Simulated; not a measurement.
Program: an electronic-structure code. Geometries: PBE0-D4/def2-TZVP. ΔE: electronic, gas phase. CCSD(T)/CBS adds triple-zeta CCSD(T) − MP2 to the extrapolated MP2 energy (def2 sets, frozen cores). Functionals use def2-TZVPP. B3LYP here is the variant with VWN-RPA as its local correlation; programs differ in this. For Ge outer-core shells are correlated without core-valence functions, which leaves a few kJ/mol of doubt a bond. Scalar relativity is left out up to krypton. One conformer a species, not always the lowest.

`F/C=[CH]\[GeH2][F]` + `C=CC` → `C=C[CH2][GeH2][F]` + `C=CF`  (formal exchange of groups at a Ge–C bond)

```tsv
level	ΔE (kJ/mol)	difference from CCSD(T)/CBS
PBE-D4	4.2	1.0
r2SCAN-D4	6.0	2.8
ωB97M-V	6.3	3.1
B3LYP	7.0	3.8
HF/def2-TZVPP	10.3	7.1
SCS-MP2/def2-TZVPP	6.9	3.7
HF/def2-QZVPP	10.0	6.8
SCS-MP2/def2-QZVPP	5.3	2.1
MP2/CBS(def2)	2.7	-0.5
CCSD/CBS(def2)	3.6	0.4
CCSD(T)/CBS	3.2	0
```

Largest T1 diagnostic among the species: 0.012.

In def2-TZVPP, CCSD(T) changes the Hartree–Fock value by −4.2 kJ/mol (the triples alone add −0.3 kJ/mol) and MP2 changes it by −4.7 kJ/mol.

CCSD(T)/CBS has its own doubt, a few kJ/mol and more with outer-core shells, so smaller differences from it don't rank the levels.

Wall-clock times of runs on species here (6 to 12 atoms): PBE-D4/def2-TZVPP single point (4 runs), 1.1 to 2.9 s each; CCSD(T)/def2-TZVPP single point (4 runs), 9 s to 6.4 min each. They ran on 2 to 4 threads of Arm Neoverse V1 (where recorded). Some hosts were shared with other jobs. The program was a development build.
